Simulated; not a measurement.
Task: No+, configuration [Rn] 5f13 6d1 7s1 (not the ground configuration). Method: scalar-relativistic Kohn-Sham, PBE, spin-polarised, spherical densities, finite nucleus; open shells are filled with parallel spins first (spin-orbit coupling, left out, can overturn this in heavy ions); Fermi nuclear charge, rms radius 5.9 fm (estimated from 0.836 A^(1/3) + 0.57 fm); computed with a radial shooting solver on a logarithmic mesh with Libxc functionals. Some entries of the table are withheld. Estimate them.

orbital  occ.  eigenvalue (eV)  <1/r> (bohr^-1)  <r^2> (bohr^2)
1s up       1        -149950.8            149.8       0.0001927
1s down     1        -149950.8            149.8       0.0001927
2s up       1        -29225.57            35.39        0.002838
2s down     1        -29225.55            35.39        0.002838
2p up       3        -23269.12            27.63        0.002706
2p down     3        -23269.10            27.63        0.002706
3s up       1        -7620.488            12.89         0.01824
3s down     1        -7620.327            12.89         0.01824
3p up       3        -6004.564            10.75         0.02052
3p down     3        -6004.391            10.75         0.02052
3d up       5        -4820.898            9.832         0.01727
3d down     5        -4820.755            9.832         0.01727
4s up       1        -2059.432            5.651         0.08241
4s down     1        -2059.320            5.651         0.08242
4p up       3        -1533.948            4.814         0.09938
4p down     3        -1533.853            4.814         0.09938
4d up       5        -1082.793            4.337          0.1073
4d down     5        -1082.685            4.337          0.1073
4f up       7        -632.4994            3.997          0.1005
4f down     7        -632.3366            3.997          0.1005
5s up       1        -485.3663            2.627          0.3327
5s down     1        -484.8897            2.629          0.3325
5p up       3        -315.8407            2.218          0.4326
5p down     3        -315.2518            2.219          0.4324
5d up       5        -159.8116            1.868          0.5798
5d down     5        -159.1455            1.868          0.5795
6s up       1         -75.3889            1.114           1.599
6s down     1         -74.6628            1.115           1.595
6p up       3         -36.3861           0.8442             (1)
6p down     3         -35.5241           0.8482             (2)
5f up       7         -18.1564            1.311           1.270
5f down     6         -17.4000            1.314           1.257
7s up       1         -11.3169           0.3848           11.77
7s down     0          -9.8227           0.3870           11.64
6d up       1          -7.9468           0.4681           8.845
6d down     0          -6.6059           0.4774           8.526

Result: 
(1) 6p up <r^2> (bohr^2): 2.651
(2) 6p down <r^2> (bohr^2): 2.623

Run time: the run behind this needed 0.31 s of wall time on one thread (processor not recorded).
